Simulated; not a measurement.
Program: an electronic-structure code.

Input file:

```yaml
crystal:
  periodic: [false, false, false]
  atoms:
    - { symbol: O, position_ang: [-1.663492, 1.330596, 0.781202] }
    - { symbol: Si, position_ang: [-1.657824, -0.201205, 0.078763] }
    - { symbol: "N", position_ang: [-0.063929, -0.709377, -0.49117] }
    - { symbol: C, position_ang: [1.131567, -0.661407, 0.271162] }
    - { symbol: Te, position_ang: [2.21641, 1.367534, 0.422574] }
    - { symbol: H, position_ang: [-1.129974, 1.993577, 0.303611] }
    - { symbol: H, position_ang: [-2.131928, -1.095495, 1.182743] }
    - { symbol: H, position_ang: [-2.518787, -0.325267, -1.149353] }
    - { symbol: H, position_ang: [0.085862, -0.6844, -1.504035] }
    - { symbol: H, position_ang: [1.924391, -1.331209, -0.111992] }
    - { symbol: H, position_ang: [0.94885, -0.892236, 1.338619] }
    - { symbol: H, position_ang: [2.935854, 1.153891, -1.088023] }
basis:
  gaussian: { orbitals: def2-SVP }
hamiltonian:
  xc: revpbe
neb:
  order_check: false
  images: 7
  f_tol: 0.05
  max_iterations: 8
  optimiser: bfgs
  climbing: immediate
  final_atoms:
    - { symbol: O, position_ang: [-2.8331145, 0.03235361, -0.45126074] }
    - { symbol: Si, position_ang: [-1.42846591, 0.45067585, 0.38192982] }
    - { symbol: "N", position_ang: [0.01201108, -0.04217496, -0.51206886] }
    - { symbol: C, position_ang: [1.1545772, -0.70560011, 0.01540473] }
    - { symbol: Te, position_ang: [2.8309563, 0.57745878, 0.92177346] }
    - { symbol: H, position_ang: [-2.90023375, -0.91285581, -0.67636164] }
    - { symbol: H, position_ang: [-1.56710388, 1.93483434, 0.5292586] }
    - { symbol: H, position_ang: [-1.28254463, -0.23924873, 1.71264592] }
    - { symbol: H, position_ang: [0.18658687, 0.42384656, -1.40842345] }
    - { symbol: H, position_ang: [1.69205799, -1.30668066, -0.74257558] }
    - { symbol: H, position_ang: [0.89135067, -1.35731176, 0.87051081] }
    - { symbol: H, position_ang: [3.32092254, 1.08970489, -0.60673208] }
  initial_path: idpp
```

Launched with:

```bash
$ dft run input.yaml --threads 2 --pin off --max-ram 3072MiB --backend cpu --events-out ev --progress --plain --runs-dir out
```

Problem. What happens when this is run?

Solution. The input was rejected before any iteration.

```
Error: YAML parse error: error: line 25 column 14: unknown variant `bfgs`, expected one of quadratic_models, fire, lbfgs
  --> <input>:25:14
   |
23 |   f_tol: 0.05
24 |   max_iterations: 8
25 |   optimiser: bfgs
   |              ^ unknown variant `bfgs`, expected one of quadratic_models, fire, lbfgs
26 |   climbing: immediate
27 |   final_atoms:
```

Cost: the revPBE/def2-SVP path search behind this (12 atoms in its input) lasted 0.02 s of wall time on 2 threads of Arm Neoverse V1. The host was shared, and the program was a development build.
